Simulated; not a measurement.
Ionisation ladder of ytterbium, from Yb44+ to Yb65+. Each ion is in the ground configuration listed by NIST, and IE = E(next ion) - E(this ion). Method: scalar-relativistic Kohn-Sham, PBE, spin-unpolarised, spherical densities, point nucleus; computed with a radial shooting solver on a logarithmic mesh with Libxc functionals.

| species | configuration | IE, Delta-SCF (eV) | -e(HOMO) (eV) | HOMO | IE, NIST (eV) | kind | error (eV) |
|---|---|---|---|---|---|---|---|
| Yb44+ | [Ar] 3d8 | 3706.5 | 3647.2 | 3d | 3677 | theory | +29.5 |
| Yb45+ | [Ar] 3d7 | 3829.5 | 3769.4 | 3d | 3805 | theory | +24.5 |
| Yb46+ | [Ar] 3d6 | 3953.9 | 3893.1 | 3d | 3929 | theory | +24.9 |
| Yb47+ | [Ar] 3d5 | 4079.7 | 4018.3 | 3d | 4051 | theory | +28.7 |
| Yb48+ | [Ar] 3d4 | 4206.9 | 4144.8 | 3d | 4238 | theory | -31.1 |
| Yb49+ | [Ar] 3d3 | 4335.5 | 4272.7 | 3d | 4364 | theory | -28.5 |
| Yb50+ | [Ar] 3d2 | 4465.4 | 4402.0 | 3d | 4502 | theory | -36.6 |
| Yb51+ | [Ar] 3d1 | 4596.6 | 4532.6 | 3d | 4630 | theory | -33.4 |
| Yb52+ | [Ar] | 5075.7 | 5019.8 | 3p | 4988 | theory | +87.7 |
| Yb53+ | [Ne] 3s2 3p5 | 5193.1 | 5136.8 | 3p | 5101 | theory | +92.1 |
| Yb54+ | [Ne] 3s2 3p4 | 5311.0 | 5254.4 | 3p | 5224 | theory | +87.0 |
| Yb55+ | [Ne] 3s2 3p3 | 5429.3 | 5372.4 | 3p | 5339 | theory | +90.3 |
| Yb56+ | [Ne] 3s2 3p2 | 5547.7 | 5490.7 | 3p | 5731 | theory | -183.3 |
| Yb57+ | [Ne] 3s2 3p1 | 5666.0 | 5609.0 | 3p | 5860 | theory | -194.0 |
| Yb58+ | [Ne] 3s2 | 6136.3 | 6081.1 | 3s | 6111 | theory | +25.3 |
| Yb59+ | [Ne] 3s1 | 6250.6 | 6194.7 | 3s | 6236 | theory | +14.6 |
| Yb60+ | [Ne] | 14123.6 | 13968.3 | 2p | 13784 | theory | +339.6 |
| Yb61+ | [He] 2s2 2p5 | 14447.7 | 14291.1 | 2p | 14093 | theory | +354.7 |
| Yb62+ | [He] 2s2 2p4 | 14773.6 | 14615.8 | 2p | 14435 | theory | +338.6 |
| Yb63+ | [He] 2s2 2p3 | 15101.0 | 14942.1 | 2p | 14752 | theory | +349.0 |
| Yb64+ | [He] 2s2 2p2 | 15429.1 | 15269.6 | 2p | 16191 | theory | -761.9 |
| Yb65+ | [He] 2s2 2p1 | 15757.1 | 15597.5 | 2p | 16570 | theory | -812.9 |

Reference values: NIST Atomic Spectra Database (exp. = measured, semi-emp. = semi-empirical, theory = theoretical value adopted there). The ionisation energy per charge of the ion left behind rises most, in proportion, at Yb60+ ([Ne]), from 104.18 to 231.53 eV. Spin polarisation and multiplet splitting are left out, so open shells lie too high by an amount that depends on their filling. Spin-orbit splitting is averaged out at the scalar-relativistic level. Nuclear size, the Breit interaction and QED, all absent here, shift the 1s and 2s values of heavy ions.

Beside tabulated values, note that spin-unpolarised runs miss the spin-polarisation part of the exchange energy of open shells.

Cost: 23 timed runs behind this needed 0.03 to 0.08 s of wall time each (median 0.06 s), on one thread (processor not recorded).
